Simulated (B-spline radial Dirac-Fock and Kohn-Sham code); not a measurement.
Neutral protactinium: differential elastic cross section for electrons at 22.9 keV

The computed values come from a radial atomic solver: relativistic (Dirac) partial waves in the static field of the Dirac-Fock atom with Furness-McCarthy exchange, without polarisation or absorption potentials.

| θ (°) | dσ/dΩ (Å²/sr) | Sherman function |
| --- | --- | --- |
| 0 | 299 | 0.000 |
| 0.5 | 230 | 0.000 |
| 1 | 128 | 0.000 |
| 2 | 39.1 | 0.000 |
| 4 | 7.20 | 0.000 |
| 8 | 0.936 | 0.001 |
| 12 | 0.277 | 0.002 |
| 16 | 0.114 | 0.001 |
| 24 | 0.0351 | -0.010 |
| 32 | 0.0150 | -0.018 |
| 45 | 0.00518 | 0.023 |
| 60 | 0.00208 | 0.136 |
| 75 | 0.00108 | 0.144 |
| 90 | 0.000726 | -0.067 |
| 105 | 0.000633 | -0.318 |
| 120 | 0.000656 | -0.404 |
| 135 | 0.000725 | -0.349 |
| 150 | 0.000797 | -0.240 |
| 165 | 0.000848 | -0.120 |
| 180 | 0.000866 | 0.000 |

The total elastic cross section is 0.786 Å², the first transport cross section 0.0167 Å² and the second, weighted with (3/2) sin²θ, 0.0295 Å². The mean deflection is ⟨1 − cos θ⟩ = 0.0212, and 0.56 % of the collisions scatter beyond 90°.

On this grid of angles the cross section has a minimum near 105°.
